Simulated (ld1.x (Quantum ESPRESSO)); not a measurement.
Pseudopotential generation for holmium (Ho): RRKJ, LDA (PZ), scalar-relativistic.

```
Element                 : holmium (Ho)
Generator               : ld1.x (Quantum ESPRESSO) 7.5
Type                    : norm-conserving RRKJ (Kleinman–Bylander form)
Functional              : LDA (PZ)
Relativity              : scalar-relativistic
Frozen core             : [Kr] 4d10
Valence charge          : 21
Reference configuration : 4f10 5s2 5p6 5d0 6s0 6p0 (charge +3)
Partial waves           : 5s (bound): rc 1.85 bohr; 5d (bound, empty): rc 2.40 bohr; 4f (bound): rc 1.00 bohr; 5p (bound): rc 1.80 bohr
Local potential         : the p channel
Core correction         : Bessel-smoothed model core, default radius (core density twice the valence density)
rho0                    : 0.02
```

All-electron outer shells of the reference configuration (LDA (PZ), scalar-relativistic, ld1.x):

```csv
shell,level (eV),outermost node (bohr),outermost maximum (bohr)
4p,-335.65,0.27,0.51
4d,-192.08,0.25,0.52
5s,-80.41,0.61,1.13
5p,-54.76,0.66,1.28
4f,-35.43,–,0.52
5d,-25.14,0.74,1.73
6s,-23.38,1.48,2.74
6p,-17.42,1.73,3.26
```

Task: Does the generator finish with these settings?

Result: No. ld1.x (Quantum ESPRESSO) 7.5 stopped with "run_pseudo: Errors in PS-KS equation": the pseudo-atom solver did not find the valence states with the expected number of nodes, which is the usual sign of a ghost state. Before that it printed "Warning: n=4, l=3 expected 0 nodes, found 1".

Time and hardware: the run behind this lasted 0.54 s of wall time on one thread (processor not recorded).
